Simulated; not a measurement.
Consider the ligand exchange at a Zn–N bond: `[CH3][Zn][N]([SiH3])[SiH3]` + `C[Si](C)(C)O` → `[CH3][Zn][O][Si](C)(C)C` + `[SiH3]N[SiH3]`.

Isolated molecules relaxed with PBE0-D4/def2-TZVP; ΔE leaves out vibrations. CCSD(T)/CBS adds triple-zeta CCSD(T) − MP2 to the extrapolated MP2 energy (def2 sets, frozen cores). This one scheme is used for every species. Functionals use def2-TZVPP. HSE06 is defined as in plane-wave codes. Scalar relativity is left out up to krypton. One conformer a species, not always the lowest.

Is it downhill or uphill in electronic energy at CCSD(T)/CBS, and by how much? (Best estimate.)

Computed: Downhill: ΔE = -21.6 kJ/mol.

What do these levels give: LDA (SPW92), revPBE-D4, r2SCAN-D4, r2SCAN0-D4, HSE06-D4, BHLYP-D4, BLYP, r2SCAN, r2SCAN0, RPA@PBE/def2-TZVPP, HF/CBS(def2), CCSD/CBS(def2)? (Estimate.)

The calculation gave: LDA (SPW92) -16.1, revPBE-D4 -16.4, r2SCAN-D4 -19.7, r2SCAN0-D4 -19.5, HSE06-D4 -17.5, BHLYP-D4 -25.4, BLYP -29.2, r2SCAN -20.0, r2SCAN0 -19.9, RPA@PBE/def2-TZVPP -20.3, HF/CBS(def2) -34.7, CCSD/CBS(def2) -24.2 kJ/mol.

Largest T1 diagnostic among the species: 0.014.

In def2-TZVPP, CCSD(T) changes the Hartree–Fock value by +12.9 kJ/mol (the triples alone add +2.5 kJ/mol) and MP2 changes it by +14.7 kJ/mol. Leaving LDA and LC-ωPBE aside and taking each functional with its dispersion term where it has one, the values, not all of them listed here, spread over 11.4 kJ/mol, from CAM-B3LYP-D4 to revPBE-D4. LDA lies +3.4 kJ/mol from PBE without D4. The D4 term adds +3.6 kJ/mol with B3LYP and +1.7 kJ/mol with PBE0; it sums over pairs of atoms, weighted by their polarisabilities, and B3LYP, whose exchange is more repulsive, gets the larger term.

B3LYP here is the variant with VWN-RPA as its local correlation; programs differ in this.

Wall-clock times of runs on species here (10 to 19 atoms): revPBE-D4/def2-TZVPP single point (4 runs), 2.6 to 6.5 s each on 2 threads, plus one NVIDIA H100 GPU for 2 of the runs; PBE0-D4/def2-TZVP vibrational analysis (3 runs), 2 to 2.8 min each on 2 threads, plus one NVIDIA H100 GPU for 2 of the runs. The processor was AMD EPYC 7R13 (where recorded). Some hosts and some GPUs were shared, and the program was a development build.
